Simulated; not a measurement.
Cartesian coordinates in Å:
```
F 0.203 -3.048 0.075
Al -0.099 -1.438 0.102
N 0.798 0.020 -0.275
C -0.265 0.963 0.045
S -1.701 -0.083 0.587
H 1.671 0.401 -0.592
H -0.014 1.632 0.874
H -0.594 1.552 -0.816
```

Charge 0, multiplicity 1.

(1) List the PBE/def2-TZVPP orbital energies in eV. (Best estimate.)

Results:

(1) The calculation gave: Occupied: -2395.48, -1507.11, -659.42, -380.31, -270.79, -208.42, -154.59, -154.45, -154.36, -107.38, -69.43, -69.31, -69.28, -28.74, -22.21, -18.13, -15.12, -12.77, -11.23, -11.16, -10.03, -9.85, -9.57, -8.45, -7.49, -6.02, -5.91. Lowest empty: -1.60, -0.47, -0.41, 0.28, 0.72, 1.73, 2.00, 2.56.
